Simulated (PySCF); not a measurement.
HBe, charge +1, singlet, at a GFN2-xTB geometry (such geometries of metal compounds can be far from the true shape) (a state made from the parent by changing its charge); PySCF with SVWN5/6-31G*.

Here is a job for PySCF.
```python
from pyscf import gto, scf, dft

mol = gto.M(
    atom='''
Be   -0.000000   -0.000000   -0.279547
H     0.000000    0.000000    1.118187
''',
    basis='6-31g*',
    charge=1,
    spin=0,
    verbose=4,
)

mf = dft.RKS(mol)
mf.xc = 'lda,vwn'
mf = mf.newton()
mf.kernel()
```

Output, abridged:

```
PySCF version 2.14.0

[INPUT] verbose = 4
[INPUT] num. atoms = 2
[INPUT] num. electrons = 4
[INPUT] charge = 1
[INPUT] spin (= nelec alpha-beta = 2S) = 0
[INPUT] symmetry False subgroup None
[INPUT] Mole.unit = angstrom
[INPUT] Symbol           X                Y                Z      unit          X                Y                Z       unit  Magmom
[INPUT]  1 Be     0.000000000000   0.000000000000  -0.279547000000 AA    0.000000000000   0.000000000000  -0.528267268944 Bohr   0.0
[INPUT]  2 H      0.000000000000   0.000000000000   1.118187000000 AA    0.000000000000   0.000000000000   2.113067186049 Bohr   0.0

nuclear repulsion = 1.51438603030333
number of shells = 8
number of NR pGTOs = 31
number of NR cGTOs = 16
basis = 6-31g*
ecp = {}

******** <class 'pyscf.soscf.newton_ah.SecondOrderRKS'> ********
method = SecondOrderRKS
initial guess = minao
damping factor = 0
level_shift factor = 0
DIIS = <class 'pyscf.scf.diis.CDIIS'>
diis_start_cycle = 1
diis_space = 8
diis_damp = 0
SCF conv_tol = 1e-09
SCF conv_tol_grad = None
SCF max_cycles = 50
direct_scf = True
direct_scf_tol = 1e-13
XC library pyscf.dft.libxc version 7.1.2
    S. Lehtola, C. Steigemann, M. J. T. Oliveira, and M. A. L. Marques,  SoftwareX 7, 1–5 (2018)
XC functionals = lda,vwn
    P. A. M. Dirac,  Math. Proc. Cambridge Philos. Soc. 26, 376 (1930)
    F. Bloch,  Z. Phys. 57, 545 (1929)
    S. H. Vosko, L. Wilk, and M. Nusair,  Can. J. Phys. 58, 1200 (1980)
radial grids:
    Treutler-Ahlrichs [JCP 102, 346 (1995); DOI:10.1063/1.469408] (M4) radial grids

becke partition: Becke, JCP 88, 2547 (1988); DOI:10.1063/1.454033
pruning grids: <function nwchem_prune>
grids dens level: 3
symmetrized grids: False
atomic radii adjust function: <function treutler_atomic_radii_adjust>
small_rho_cutoff = 0
******** <class 'pyscf.dft.rks.RKS'> Newton solver flags ********
SCF tol = 1e-09
conv_tol_grad = None
max. SCF cycles = 50
direct_scf = True
direct_scf_tol = 1e-13
max_cycle_inner = 12
max_stepsize = 0.05
ah_start_tol = 1e+09
ah_level_shift = 0
ah_conv_tol = 1e-12
ah_lindep = 1e-14
ah_start_cycle = 1
ah_max_cycle = 40
ah_grad_trust_region = 2.5
kf_interval = 4
kf_trust_region = 5
canonicalization = True
Set conv_tol_grad to 3.16228e-05
Initial guess from minao.
tot grids = 23536
  HOMO = -0.338716443850717  LUMO = -0.142753642623802  gap/eV = 5.33242
Initial guess E= -14.6946599561868  |g|= 0.143965
macro= 0  E= -14.7094489668037  delta_E= -0.014789  |g|= 0.0140899  3 KF 9 JK
macro= 1  E= -14.7094784288195  delta_E= -2.9462e-05  |g|= 0.000343907  2 KF 7 JK
macro= 2  E= -14.7094784288195  delta_E= -7.10543e-15  |g|= 1.78835e-06  1 KF 2 JK
Canonicalize SCF orbitals
macro X = 3  E=-14.7094784288195  |g|= 1.78835e-06  total 7 KF 22 JK
converged SCF energy = -14.7094784288195
```
